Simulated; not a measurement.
Reactions of AlFH₃NO, SMILES `[NH2][Al]([OH])[F]`.

Gas-phase electronic energies from the program, PBE0-D4/def2-TZVP geometries. CBS: MP2 limit from def2 TZ/QZ plus the TZ coupled-cluster correction, frozen cores. This one scheme is used for every species. def2 core potentials past Kr. For Br, Sn outer-core shells are correlated without core-valence functions, which leaves a few kJ/mol of doubt a bond. Scalar relativity is left out up to krypton. Each species was taken in one conformer, which may not be the lowest. Close contacts that the SMILES don't draw, and that count in the energies: Cl···Al 2.59 Å in `[OH][Al]([F])[CH2]Cl`.

Order these by ΔE at CCSD(T)/CBS, lowest first. (An estimate is asked.)
A. `[NH2][Al]([OH])[F]` + `BCCl` → `[OH][Al]([F])[CH2]Cl` + `BN`
B. `[NH2][Al]([OH])[F]` + `B[SiH2]C[SiH3]` → `[NH2][Al]([OH])[CH2][SiH3]` + `B[SiH2]F`
C. `[NH2][Al]([OH])[F]` + `CN[SiH]([SiH3])Cl` → `C[NH][Al]([NH2])[OH]` + `F[SiH]([SiH3])Cl`
D. `[NH2][Al]([OH])[F]` + HBr → `[OH][Al]([F])[Br]` + NH₃
E. `[NH2][Al]([OH])[F]` + `[CH3][SnH]([OH])[Br]` → `[NH2][Al]([F])[Br]` + `[CH3][SnH]([OH])[OH]`
F. `[NH2][Al]([OH])[F]` + HBr → `[NH2][Al]([F])[Br]` + H₂O

D (-71.0 kJ/mol), A (-55.4 kJ/mol), F (-33.2 kJ/mol), C (+35.5 kJ/mol), B (+44.1 kJ/mol), E (+55.6 kJ/mol).

Largest T1 diagnostic: 0.013, for `[CH3][SnH]([OH])[OH]`.

Wall-clock times of runs on species here (2 to 13 atoms): PBE0-D4/def2-TZVP relaxation (17 runs), 0.8 s to 1.7 min each; PBE0-D4/def2-TZVP vibrational analysis (15 runs), 0.8 s to 6.6 min each. They ran on 2 to 4 threads of various AMD EPYC, Arm Neoverse and Intel Xeon processors (where recorded). Some hosts were shared with other jobs. The program was a development build.
